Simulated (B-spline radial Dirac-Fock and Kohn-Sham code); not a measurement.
The Fr atom: differential elastic cross section for electrons at 2 keV

Method: relativistic (Dirac) partial waves in the static field of the Dirac-Fock atom with Furness-McCarthy exchange, without polarisation or absorption potentials. Computed with an atomic code on a B-spline grid.

```
θ (°)  dσ/dΩ (Å²/sr)  Sherman function
    0            152             0.000
    1            129             0.000
    2           86.5             0.000
    3           53.6             0.000
    5           22.5             0.000
    7           10.4             0.000
   10           3.82             0.001
   15           1.17             0.005
   20          0.514             0.008
   25          0.280             0.001
   30          0.171            -0.017
   40         0.0770            -0.048
   50         0.0465             0.010
   60         0.0325             0.116
   70         0.0208             0.145
   80         0.0110            -0.033
   90        0.00923            -0.319
  100         0.0171            -0.149
  110         0.0252             0.008
  120         0.0212             0.124
  130        0.00628             0.363
  140        0.00190            -0.584
  150         0.0333            -0.160
  160          0.102            -0.071
  170          0.175            -0.030
  180          0.207             0.000
```

Q: What integrated cross sections go with this distribution?

A: The total elastic cross section is 2.82 Å², the first transport cross section 0.392 Å² and the second, weighted with (3/2) sin²θ, 0.374 Å². The mean deflection is ⟨1 − cos θ⟩ = 0.139, and 6.0 % of the collisions scatter beyond 90°.

On this grid of angles the cross section has minima near 90°, 140°.
